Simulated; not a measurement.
Species: Po IV. Configuration: [Hg] 6p1.

All-electron calculation, scalar-relativistic Kohn-Sham, PBEsol, spin-polarised, spherical densities, finite nucleus; open shells are filled with parallel spins first (spin-orbit coupling, left out, can overturn this in heavy ions); Fermi nuclear charge, rms radius 5.5628 fm. Program: a radial shooting solver on a logarithmic mesh with Libxc functionals.

Energy parts (hartree):
part                       energy
total                 -22177.7376
kinetic                25223.4554
electron-nucleus      -55404.5265
Hartree                 8399.3920
exchange-correlation    -396.0585

Orbitals (lengths in bohr, moments of r in powers of bohr; <r^-3> diverges for s and p1/2):
orbital  occ.  eigenvalue (hartree)  <r^-3>      <r>   <1/r>      <r^2>
1s up       1             -3425.355       -  0.01554   105.1  0.0003358
1s down     1             -3425.354       -  0.01554   105.1  0.0003358
2s up       1             -619.1776       -  0.06541   24.72   0.005077
2s down     1             -619.1773       -  0.06541   24.72   0.005077
2p up       3             -528.6283   32550  0.05968   21.54   0.004360
2p down     3             -528.6277   32550  0.05968   21.54   0.004360
3s up       1             -151.0900       -   0.1688   9.158    0.03260
3s down     1             -151.0895       -   0.1688   9.158    0.03260
3p up       3             -125.2974    7621   0.1711   8.239    0.03397
3p down     3             -125.2968    7621   0.1711   8.239    0.03397
3d up       5             -99.71647   911.1   0.1551   7.718    0.02815
3d down     5             -99.71599   911.1   0.1551   7.718    0.02815
4s up       1             -35.94901       -   0.3702   3.957     0.1546
4s down     1             -35.94822       -   0.3702   3.957     0.1546
4p up       3             -27.49475    1901   0.3955   3.545     0.1777
4p down     3             -27.49389    1901   0.3955   3.545     0.1777
4d up       5             -17.93666   202.4   0.4144   3.193     0.1980
4d down     5             -17.93570   202.4   0.4144   3.193     0.1980
4f up       7              -7.44172   42.13   0.4290   2.814     0.2190
4f down     7              -7.44064   42.14   0.4289   2.815     0.2190
5s up       1              -7.38463       -   0.8091   1.694     0.7327
5s down     1              -7.38241       -   0.8090   1.694     0.7326
5p up       3              -4.97259   376.5   0.9201   1.456     0.9531
5p down     3              -4.97019   376.6   0.9197   1.456     0.9520
5d up       5              -2.28546   27.85    1.165   1.124      1.559
5d down     5              -2.27870   28.04    1.161   1.128      1.545
6s up       1              -1.62159       -    1.929  0.6665      4.149
6s down     1              -1.58953       -    1.919  0.6717      4.110
6p up       1              -1.12105   50.78    2.352  0.5382      6.182
6p down     0              -1.08282   51.33    2.353  0.5393      6.197

The highest occupied level is 6p up at -30.505 eV. For comparison, the ionisation energy in NIST's Atomic Spectra Database is 36 eV (theoretical). In exact Kohn-Sham theory the highest level is minus the ionisation energy, but local and semilocal functionals leave it too shallow, through self-interaction and a potential that decays too fast; potentials with the right tail come closer. Spin moment in Bohr magnetons: 1. Summed over all electrons, <r^2> = 44.15 bohr^2, which gives a Langevin (diamagnetic) susceptibility term of -35 x 10^-6 cm^3/mol. The electron density at the nucleus is 3.483e+06 e/bohr^3 (large components only). The density falls to 0.001 e/bohr^3 at r = 3.67 bohr.

Time and hardware: the run behind this took 0.28 s of wall time on one thread (processor not recorded).
